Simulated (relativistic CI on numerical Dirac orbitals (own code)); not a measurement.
# No XVII: q coefficients and field-shift factors

Method of calculation: Dirac-Coulomb-Breit CI, separate exchange-only KLI orbitals for each configuration, derivatives by finite differences, unscaled Slater integrals, QED left out (own radial code, finite nucleus).

Configurations in the expansion (outside the closed core [Xe] 4f14 5d10 6s2): 5f6, 5f5 7s, 5f4 7s2. The list is cut by size and lacks configurations that can hold low levels.

With x = (α/α₀)² − 1 an excitation energy changes as ω = ω₀ + qx; K = 2q/ω₀ is the relative enhancement. Terms are leading LS components, so labels can repeat. The field-shift factor is F = δν/δ⟨r²⟩ for the transition from the lowest level.

Lowest level 5f6 5D_0.

```tsv
Level	ω₀ (cm⁻¹)	q (cm⁻¹)	K	F (GHz/fm²)
5f6 7F_1	11305.6	18690	3.31	11
5f6 7F_2	20275.6	29630	2.92	17.7
5f6 7F_3	26948.6	35080	2.6	21.3
5f6 7F_4	32092.0	37820	2.36	23.3
5f6 7F_0	34769.2	31340	1.8	20.1
5f6 7F_6	35281.5	25910	1.47	17.4
5f6 7F_5	35643.3	37600	2.11	23.5
5f6 5L_6	46821.7	30000	1.28	20.7
5f6 7F_1	47252.9	38230	1.62	25
5f6 3F_2	52920.8	22240	0.84	17.2
5f6 5H_3	55488.7	24780	0.893	18.8
5f6 5D_2	57821.2	40740	1.41	27.5
5f6 5L_7	58053.8	33220	1.14	23.6
5f6 3I_5	58141.6	31270	1.08	22.6
5f6 5H_4	58818.1	28470	0.968	21.2
5f6 5L_6	63235.3	43250	1.37	29.4
5f6 5D_3	64894.3	37590	1.16	26.6
5f6 5L_8	65160.7	37700	1.16	26.8
5f6 5L_10	66376.8	34010	1.02	25
5f6 5G_4	66672.4	33900	1.02	24.8
5f6 5G_5	67676.4	27800	0.821	21.7
5f6 5G_2	68932.7	33770	0.98	25
5f6 5L_9	69434.2	40560	1.17	28.7
```

At this charge energies of transitions that change n are usually good to better than 1 %, and those within a shell (Δn = 0) to a few per cent. Terms inside the open d or f shell come out 10 to 20 % too wide with unscaled integrals.
